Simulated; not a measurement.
Question: The astatine ion At2+, [Hg] 6p3. Method: non-relativistic Kohn-Sham, PBE, spin-polarised, spherical densities, point nucleus; computed with a radial shooting solver on a logarithmic mesh with Libxc functionals. Every spin shell is full or empty, so the densities are truly spherical. Functionals are evaluated on that one density, not self-consistently. Rank these orbital-free kinetic functionals by their error against the exact value of the orbitals, and give that value: Thomas-Fermi, von Weizsacker, TF + vW/9, TF + vW/5, LC94, APBEK, Perdew 92, PG1, DePristo-Kress.

Answer: Exact: 21265.0 hartree. From best to worst, with 100 (|E| - |E exact|)/|E exact| (equal figures are ties): LC94 +0.04, APBEK +0.06, DePristo-Kress -0.19, Perdew 92 -0.65, TF + vW/9 -0.66, TF + vW/5 +2.42, Thomas-Fermi -4.51, PG1 +12.13, von Weizsacker -65.31.

The calculation behind this took 0.44 s (wall time) on one thread (processor not recorded).
